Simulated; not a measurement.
`F[SiH]([SiH3])C[SiH3]` + H₂ → `F[SiH2][SiH3]` + `C[SiH3]`  (hydrogenolysis of the Si–C bond)

Program: an electronic-structure code. Geometries: PBE0-D4/def2-TZVP. ΔE: electronic, gas phase. CCSD(T)/CBS is the MP2 limit (def2-TZVPP, def2-QZVPP) plus CCSD(T) − MP2 in def2-TZVPP, frozen cores. This one scheme is used for every species. Functionals use def2-TZVPP. B3LYP here is the variant with VWN-RPA as its local correlation; programs differ in this. Each species was taken in one conformer, which may not be the lowest.

```
             level  ΔE (kcal/mol)  difference from CCSD(T)/CBS
            PBE-D4           -0.7                          0.6
           PBE0-D4           -1.3                          0.0
          B3LYP-D4           -2.1                         -0.8
           ωB97X-V           -2.3                         -1.0
           ωB97M-V           -1.4                         -0.1
            r2SCAN           -1.8                         -0.5
              PBE0           -3.8                         -2.5
             B3LYP           -6.3                         -5.0
     HF/def2-TZVPP           -9.6                         -8.3
    MP2/def2-TZVPP           -0.5                          0.8
CCSD(T)/def2-TZVPP           -2.0                         -0.7
     HF/def2-QZVPP           -9.6                         -8.3
    MP2/def2-QZVPP           -0.1                          1.2
SCS-MP2/def2-QZVPP           -2.2                         -0.9
      HF/CBS(def2)           -9.6                         -8.3
     MP2/CBS(def2)            0.2                          1.5
       CCSD(T)/CBS           -1.3                            0
```

Largest T1 diagnostic among the species: 0.012.

In def2-TZVPP, CCSD(T) changes the Hartree–Fock value by +7.6 kcal/mol (the triples alone add +1.4 kcal/mol) and MP2 changes it by +9.1 kcal/mol. The D4 term adds +4.3 kcal/mol with B3LYP and +2.4 kcal/mol with PBE0; it sums over pairs of atoms, weighted by their polarisabilities, and B3LYP, whose exchange is more repulsive, gets the larger term.

CCSD(T)/CBS has its own doubt, a few kJ/mol and more with outer-core shells, so smaller differences from it don't rank the levels.

Wall times of runs on species here (2 to 14 atoms): CCSD(T)/def2-QZVPP single point, 0.15 s on 2 threads; B3LYP-D4/def2-TZVPP single point (4 runs), 0.1 to 2.7 s each on 2 to 4 threads, plus one NVIDIA H100 GPU for one of the runs; CCSD(T)/def2-TZVPP single point (4 runs), 0.1 to 13 s each on 2 to 4 threads, plus one NVIDIA H100 GPU for one of the runs; PBE0-D4/def2-TZVP vibrational analysis (3 runs), 0.15 to 40 s each on 2 to 4 threads. They ran on AMD EPYC 7R13 or Arm Neoverse V2 (where recorded). Some hosts and some GPUs were shared, so the times are rough. The program was a development build.
